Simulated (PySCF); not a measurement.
# Si2GeH6O

The system: Si2GeH6O, a germylene (divalent Ge1, bonded to 1 O + 1 Si); neutral, singlet. The structure, one conformer, was relaxed in the gas phase by PBE0-D3(BJ)/def2-SVP. No frequency run checks that it is a minimum.

The strong deshielding of the divalent centre rests on a low-lying excitation, and density functionals tend to overstate it.

SMILES: [SiH3][O][Ge][SiH3]

```xyz
10

Ge    1.390   -0.772   -1.446
Si    1.750    0.132    0.882
O    -0.385   -0.559   -1.517
Si   -1.747   -0.057   -0.699
H     0.985   -0.668    1.897
H     3.203    0.055    1.247
H     1.324    1.565    1.013
H    -2.432    1.002   -1.496
H    -2.666   -1.218   -0.520
H    -1.379    0.495    0.641
```
Atom numbers follow the order of the file, from 1.

Shieldings: GIAO PBE0/pcSseg-2. Shifts are against computed references at the same level: H TMS (σ 31.24 ppm), Si TMS (σ 341.3 ppm). Core levels by delta-SCF with SCAN, pcX-2 on the ionised atom and pcseg-1 elsewhere, spin-free X2C (2p3/2 is the spin-free 2p value less a third of a first-order spin-orbit splitting); from the vacuum level, for chosen atoms.

(1) Give the NMR and core-level values of the distinct atoms.

(2) Which of Si2, Si4 holds its core electrons tightest, and by how much against the loosest?

(3) By CAM-B3LYP/def2-SVPD (TDDFT singlets, Tamm-Dancoff triplets, ionisation by delta-SCF), where does absorption start, and what does vertical ionisation take?

Results:

(1) 
| atoms | bonded to | σ (ppm) | δ (ppm) | core level (eV) |
| --- | --- | --- | --- | --- |
| Ge1 | 1 O + 1 Si | -137.1 | - | - |
| Si2 | 1 Ge + 3 H | 452.5 | -111.2 | 2p3/2 105.93 |
| O3 | 1 Ge + 1 Si | -3.5 | - | 1s 537.41 |
| Si4 | 1 O + 3 H | 376.5 | -35.3 | 2p3/2 107.37 |
| H5 H6 H7 | 1 Si | 27.84 | 3.41 | - |
| H8 H9 H10 | 1 Si | 25.61 | 5.63 | - |

Values are those of this one static structure, with the three H of a rotating XH3 group averaged; atoms that internal rotation interchanges would show their mean in an NMR spectrum.

(2) Si4 (bonded to 1 O + 3 H), by 1.44 eV over Si2 (bonded to 1 Ge + 3 H).

(3) The lowest singlet lies at 2.10 eV (f 0.002), the strongest of the first 6 at 6.08 eV (f 0.372), the lowest triplet at 1.33 eV; vertical ionisation takes 8.28 eV.

Shieldings and excitations lack spin-orbit coupling, which matters at and next to atoms heavier than Zn.

Cost: 3 timed runs behind this (inputs of 10 atoms) needed 18 to 51 s of wall time each, on one thread of Arm Neoverse V1. Of these: PBE0/pcSseg-2 NMR shielding, 48 s; TDDFT CAM-B3LYP/def2-SVPD, 51 s. Each time covers all that its run computed. The hosts were shared, so the times are rough.
